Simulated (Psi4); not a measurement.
Here is a job for Psi4.
```
memory 2 GB

molecule mol {
1 1
  F     2.049447   -1.472358    0.085346
  Si    1.238797   -0.141977    0.012052
  F     2.314728    0.985506   -0.042440
  Si   -1.085740    0.117108   -0.008311
  F    -1.600826   -0.318804    1.395069
  F    -1.370639    1.623111   -0.284226
  F    -1.630798   -0.778771   -1.159568
}

set basis sto-3g
set reference rhf
set freeze_core true
set mp2_type conv
set scf_type pk
set puream true
set d_convergence 1e-8

energy('ccsd(t)')
print_variables()
```

### Question
What does this run give for the total energy, nuclear repulsion energy, MP2 correlation energy, number of basis functions, coupled-cluster correlation energy (without the perturbative part)?

### Answer

| Quantity | Value |
|---|---|
| total energy | -1061.508514 Ha |
| nuclear repulsion energy | 488.1807 Eh |
| MP2 correlation energy | -0.1661 Eh |
| number of basis functions | 43 |
| coupled-cluster correlation energy (without the perturbative part) | -0.1900 Eh |
